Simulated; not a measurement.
Values are calculated unless marked as measured or tabulated.
Pb, 82 electrons, occupied as [Xe] 4f14 5d10 6s1.5 6p2.5 (fractional occupations, a model configuration). Code: a radial shooting solver on a logarithmic mesh with Libxc functionals. Model: Dirac Kohn-Sham, BP86, spin-unpolarised, spherical densities, finite nucleus; open shells fill j = l - 1/2 first; Fermi nuclear charge, rms radius 5.5012 fm.

Unscreened Slater integrals over Kohn-Sham orbitals (eV). Large and small components are both included.

\begin{tabular}{lr}
integral & value \\ \hline
F0(6p3/2,6p3/2) & 7.0541 \\
F2(6p3/2,6p3/2) & 3.6853 \\
F0(6p3/2,6p1/2) & 7.5534 \\
G2(6p3/2,6p1/2) & 3.8187 \\
F0(6p3/2,6s1/2) & 8.2581 \\
G1(6p3/2,6s1/2) & 4.4455 \\
F0(6p3/2,5d5/2) & 8.9968 \\
F2(6p3/2,5d5/2) & 2.4102 \\
G1(6p3/2,5d5/2) & 0.91145 \\
G3(6p3/2,5d5/2) & 0.74514 \\
F0(6p1/2,6p1/2) & 8.1979 \\
F0(6p1/2,6s1/2) & 9.1589 \\
G1(6p1/2,6s1/2) & 5.8157 \\
F0(6p1/2,5d5/2) & 10.278 \\
G3(6p1/2,5d5/2) & 1.2318 \\
F0(6s1/2,6s1/2) & 10.612 \\
F0(6s1/2,5d5/2) & 12.664 \\
G2(6s1/2,5d5/2) & 2.7648 \\
F0(5d5/2,5d5/2) & 18.561 \\
F2(5d5/2,5d5/2) & 9.6292 \\
F4(5d5/2,5d5/2) & 6.4016 \\
\end{tabular}

Cost: the run behind this took 0.25 s of wall time on one thread (processor not recorded).
